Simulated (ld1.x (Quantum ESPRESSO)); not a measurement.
## Al (Z = 13): ultrasoft pseudisation with LDA (PZ), scalar-relativistic reference atom.

```json
{
 "Element": "aluminium (Al)",
 "Generator": "ld1.x (Quantum ESPRESSO) 7.5",
 "Type": "ultrasoft",
 "Functional": "LDA (PZ)",
 "Relativity": "scalar-relativistic",
 "Frozen core": "[Ne]",
 "Valence charge": "3",
 "Reference configuration": "3s1 3p0 (charge +2)",
 "Partial waves": "3s (bound): rcut 1.45, rcutus 1.55 bohr; 3s channel at 1.1 Ry: rcut 1.45, rcutus 1.55 bohr; 3p (bound, empty): rcut 1.95, rcutus 2.20 bohr; 3p channel at -0.95 Ry: rcut 1.95, rcutus 2.20 bohr",
 "Local potential": "all-electron potential smoothed inside 2.15 bohr (lloc = -1)",
 "Core correction": "Bessel-smoothed model core inside 1.10 bohr",
 "Augmentation charge": "built from norm-conserving waves at rcut, not smoothed further"
}
```

All-electron outer shells of the reference configuration (LDA (PZ), scalar-relativistic, ld1.x):

| shell | level (eV) | outermost node (bohr) | outermost maximum (bohr) |
| --- | --- | --- | --- |
| 3s | -23.94 | 0.79 | 1.91 |
| 3p | -17.39 | 0.80 | 2.19 |

Q: Does this generation succeed?

A: No. ld1.x (Quantum ESPRESSO) 7.5 stopped with "run_pseudo: Errors in PS-KS equation": the pseudo-atom solver did not find the valence states with the expected number of nodes, which is the usual sign of a ghost state. Before that it printed "Warning: n=1, l=0 expected 0 nodes, found 1".

Timing: the calculation behind this lasted 0.25 s of wall time on one thread (processor not recorded).
